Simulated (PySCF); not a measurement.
Species: [RuCp(CO)2(CNH)]+, C8H6NO2Ru (charge +1 and singlet state).
Geometry (PBE0-D3(BJ)/def2-SVP, Å), atoms numbered from 1 in this order:
```xyz
18
C8H6NO2Ru angstrom
Ru     0.0860    0.2319   -0.4343
C      0.8185   -0.9546    1.3100
C     -0.6099   -0.9662    1.3349
C     -1.0724    0.3686    1.4776
C      0.0817    1.2234    1.5702
C      1.2375    0.4068    1.4774
H      1.4686   -1.8260    1.2476
H     -1.2416   -1.8502    1.2461
H     -2.1128    0.6836    1.5500
H      0.0704    2.3029    1.7189
H      2.2692    0.7560    1.5262
C      1.6426    0.4182   -1.5056
O      2.5965    0.5339   -2.1091
C     -0.7848    1.6517   -1.3494
O     -1.3137    2.5185   -1.8558
C     -0.6416   -1.0689   -1.6821
N     -1.0841   -1.8656   -2.4045
H     -1.4665   -2.5472   -3.0405
```

Definitions: NICS(0) = −σiso at the ring centroid; NICS(1) = −σiso and NICS(1)zz = −σzz at ±1 Å along the ring normal z. Level: GIAO PBE0/pcSseg-1 (def2-TZVP on Ru) (PySCF, non-relativistic apart from core potentials, gas phase) on the PBE0-D3(BJ)/def2-SVP geometry, one conformer. Atoms past krypton carry core potentials. Spin–orbit coupling is left out although an atom past zinc is present.

Ring bond lengths (Å), with Mayer bond orders in brackets: C2–C3 1.429 (1.13), C3–C4 1.420 (1.16), C4–C5 1.439 (1.09), C5–C6 1.418 (1.17), C6–C2 1.434 (1.11).

Q: What do the NICS probes read (ppm)?

A: 
```tsv
ring	type	NICS(0)	NICS(1), two faces	NICS(1)zz, two faces	rms pucker (Å)	centre to ring atoms, mean (Å)
C2–C3–C4–C5–C6	5-membered carbocycle	-25.9	-12.1 / -60.0	-29.3 / -32.2	0.01	1.21
```

Q: What can be read from them?

A: 
- C2–C3–C4–C5–C6: mean NICS(1)zz -30.7 ppm, shielded. C2, C3, C4, C5, C6 have four or more neighbours; no verdict on aromaticity is drawn. NICS(0) lies 10 ppm above the mean NICS(1).

Q: What field does 1 T along the ring normal induce along that normal at the second NICS(1) probe listed for ring C2–C3–C4–C5–C6, 1 Å off the ring?

A: NICSzz × B0 = -32.2 ppm × 1 T = -32 μT, against the applied field.

Q: What are the shieldings of the ring atoms and their hydrogens in the same run (means over atoms taken as equivalent)?

A: 
| atoms | environment | σ isotropic (ppm) | principal values of the symmetric part, first atom (ppm) |
| --- | --- | --- | --- |
| C2 (×5) | carbon bonded to 2 C, Ru and H | 90.0 | 55.8, 78.8, 165.4 |
| H7 (×5) | hydrogen on carbon | 25.66 | 21.0, 21.8, 35.1 |

Q: How do the values depend on the level or the medium?

A: 
```tsv
level	NICS(0), C2–C3–C4–C5–C6	mean NICS(1)zz, C2–C3–C4–C5–C6
PBE0/pcSseg-1 (def2-TZVP on Ru), gas	-25.9	-30.7
wB97X-D/pcSseg-1 (def2-TZVP on Ru), gas	-25.9	-29.4
```

The geometry is the same throughout.

Wall time of the runs with 18 atoms in the input: PBE0/pcSseg-1 Ru:def2-TZVP NMR shielding, 3.4 min; wB97X-D/pcSseg-1 Ru:def2-TZVP NMR shielding, 3.5 min. They ran on one thread of AMD EPYC. Each time covers all that its run computed. The hosts were shared with other jobs.
